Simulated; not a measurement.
Results of a calculation; reference values are marked as such.
Exchange energies: the exact (Fock) value of the Kohn-Sham orbitals and density-functional approximations, as 100 (|E| - |E exact|)/|E exact|, negative where the magnitude is too small. Species: Ac28+ [Kr] 4d10 4f14 5s1; Tc+ [Kr] 4d5 5s1; Ga19+ [Ne] 3s2; Pd [Kr] 4d10; F2+ [He] 2s2 2p3. Level of theory: non-relativistic Kohn-Sham, exchange-only PBE, spin-polarised, spherical densities, point nucleus (a radial shooting solver on a logarithmic mesh with Libxc functionals). Every spin shell is full or empty, so the densities are truly spherical. Functionals are evaluated on that one density, not self-consistently.

[
 {"functional": "exact (hartree)", "Ac28+": "-381.882", "Tc+": "-124.162", "Ga19+": "-51.4741", "Pd": "-138.876", "F2+": "-9.17876"},
 {"functional": "LDA", "Ac28+": "-3.95", "Tc+": "-5.15", "Ga19+": "-7.77", "Pd": "-4.95", "F2+": "-10.25"},
 {"functional": "PBE", "Ac28+": "-0.45", "Tc+": "-0.42", "Ga19+": "-0.58", "Pd": "-0.35", "F2+": "-0.84"},
 {"functional": "PBEsol", "Ac28+": "-1.90", "Tc+": "-2.38", "Ga19+": "-3.43", "Pd": "-2.26", "F2+": "-4.39"},
 {"functional": "revPBE", "Ac28+": "-0.33", "Tc+": "-0.26", "Ga19+": "-0.16", "Pd": "-0.21", "F2+": "-0.05"},
 {"functional": "PW91", "Ac28+": "-0.08", "Tc+": "+0.01", "Ga19+": "-0.16", "Pd": "+0.07", "F2+": "-0.46"},
 {"functional": "WC", "Ac28+": "-0.76", "Tc+": "-0.90", "Ga19+": "-1.57", "Pd": "-0.82", "F2+": "-2.33"},
 {"functional": "G96", "Ac28+": "+0.37", "Tc+": "+0.35", "Ga19+": "+0.12", "Pd": "+0.41", "F2+": "-0.09"},
 {"functional": "EV93", "Ac28+": "-0.47", "Tc+": "-0.17", "Ga19+": "+1.08", "Pd": "-0.17", "F2+": "+2.64"},
 {"functional": "APBE", "Ac28+": "+0.13", "Tc+": "+0.37", "Ga19+": "+0.53", "Pd": "+0.41", "F2+": "+0.49"},
 {"functional": "SCAN", "Ac28+": "-0.07", "Tc+": "+0.23", "Ga19+": "+0.17", "Pd": "+0.24", "F2+": "+0.06"},
 {"functional": "TASK", "Ac28+": "-1.80", "Tc+": "-2.30", "Ga19+": "-3.16", "Pd": "-2.27", "F2+": "-2.59"},
 {"functional": "MVS", "Ac28+": "-0.03", "Tc+": "+0.06", "Ga19+": "-0.46", "Pd": "+0.11", "F2+": "-0.29"}
]

Time and hardware: 5 timed runs behind this needed 0.1 to 0.24 s of wall time each (median 0.22 s), on one thread (processor not recorded).
